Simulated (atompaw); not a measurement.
# Cutoff test, Ge (Z = 32), PAW (atompaw)

Ge, PAW, made with atompaw 4.2.0.5 (PBE, scalar-relativistic). Core [Ne], reference 3s2 3p6 3d10 4s2 4p2. Waves: 3s (bound): rc 0.85 bohr; 4s (bound): rc 1.05 bohr; 3p (bound): rc 0.95 bohr; 4p (bound): rc 1.35 bohr; 3d (bound): rc 1.35 bohr; 3d channel at 1.85 Ry: rc 1.35 bohr. Local part: troulliermartins scheme with l = 3 at -0.5 Ry, radius 0.95 bohr. Core correction: smooth core density matched at 0.70 bohr. Augmentation charge: sinc compensation charge, radius 1.20 bohr; PAW radius 1.35 bohr; waves and projectors: custom rrkj gramschmidtortho.

The pseudo-atom Hamiltonian at the reference potential is diagonalised in spherical Bessel functions j_l(qr) that vanish at 20 bohr, with q² up to the cutoff. All-electron valence levels (Ry): 3s -12.3839, 4s -0.8622, 3p -8.4979, 4p -0.2863, 3d -2.1543.

How do the lowest levels (Ry) of each channel move with the cutoff, and are there ghosts?

```json
{"cutoff (Ry)": "8", "s #1": "-9.2697", "s #2": "-0.4407", "s #3": "-0.0030", "p #1": "-0.2795", "p #2": "0.0243", "p #3": "0.1233", "d #1": "0.0531", "f #1": "0.1080", "f #2": "0.2311", "Σ f·Δε (mRy)": "78470.6"}
{"cutoff (Ry)": "15", "s #1": "-11.0995", "s #2": "-0.6012", "s #3": "-0.0152", "p #1": "-0.2871", "p #2": "0.0238", "p #3": "0.1224", "d #1": "0.0531", "f #1": "0.1080", "f #2": "0.2311", "Σ f·Δε (mRy)": "74432.4"}
{"cutoff (Ry)": "21", "s #1": "-11.7966", "s #2": "-0.6856", "s #3": "-0.0211", "p #1": "-0.2887", "p #2": "0.0237", "p #3": "0.1222", "d #1": "0.0530", "f #1": "0.1080", "f #2": "0.2311", "Σ f·Δε (mRy)": "72861.9"}
{"cutoff (Ry)": "35", "s #1": "-12.2198", "s #2": "-0.7685", "s #3": "-0.0268", "p #1": "-5.3028", "p #2": "-0.2861", "p #3": "0.0238", "d #1": "-1.6266", "f #1": "0.1080", "f #2": "0.2311", "Σ f·Δε (mRy)": "24964.5"}
{"cutoff (Ry)": "45", "s #1": "-12.3174", "s #2": "-0.8064", "s #3": "-0.0294", "p #1": "-7.6635", "p #2": "-0.2862", "p #3": "0.0238", "d #1": "-2.1161", "f #1": "0.1080", "f #2": "0.2311", "Σ f·Δε (mRy)": "5634.3"}
{"cutoff (Ry)": "60", "s #1": "-12.3713", "s #2": "-0.8445", "s #3": "-0.0320", "p #1": "-8.3533", "p #2": "-0.2863", "p #3": "0.0238", "d #1": "-2.1529", "f #1": "0.1080", "f #2": "0.2311", "Σ f·Δε (mRy)": "943.2"}
{"cutoff (Ry)": "90", "s #1": "-12.3832", "s #2": "-0.8616", "s #3": "-0.0332", "p #1": "-8.4954", "p #2": "-0.2863", "p #3": "0.0238", "d #1": "-2.1541", "f #1": "0.1080", "f #2": "0.2311", "Σ f·Δε (mRy)": "21.1"}
{"cutoff (Ry)": "110", "s #1": "-12.3832", "s #2": "-0.8620", "s #3": "-0.0332", "p #1": "-8.4964", "p #2": "-0.2863", "p #3": "0.0238", "d #1": "-2.1542", "f #1": "0.1080", "f #2": "0.2311", "Σ f·Δε (mRy)": "12.4"}
{"cutoff (Ry)": "160", "s #1": "-12.3836", "s #2": "-0.8622", "s #3": "-0.0332", "p #1": "-8.4978", "p #2": "-0.2863", "p #3": "0.0238", "d #1": "-2.1543", "f #1": "0.1080", "f #2": "0.2311", "Σ f·Δε (mRy)": "1.7"}
{"cutoff (Ry)": "200", "s #1": "-12.3837", "s #2": "-0.8622", "s #3": "-0.0332", "p #1": "-8.4979", "p #2": "-0.2863", "p #3": "0.0238", "d #1": "-2.1543", "f #1": "0.1080", "f #2": "0.2311", "Σ f·Δε (mRy)": "1.1"}
{"cutoff (Ry)": "300", "s #1": "-12.3837", "s #2": "-0.8623", "s #3": "-0.0332", "p #1": "-8.4980", "p #2": "-0.2863", "p #3": "0.0238", "d #1": "-2.1543", "f #1": "0.1080", "f #2": "0.2311", "Σ f·Δε (mRy)": "0.2"}
{"cutoff (Ry)": "400", "s #1": "-12.3837", "s #2": "-0.8623", "s #3": "-0.0332", "p #1": "-8.4980", "p #2": "-0.2863", "p #3": "0.0238", "d #1": "-2.1543", "f #1": "0.1080", "f #2": "0.2311", "Σ f·Δε (mRy)": "0.0"}
```

Result: no extra level below or beside the all-electron valence levels (s, p, d, f tested); 10 mRy is reached at 140 Ry and 1 mRy at 230 Ry.

The atompaw run behind this took 5.3 s of wall time on one thread (processor not recorded).
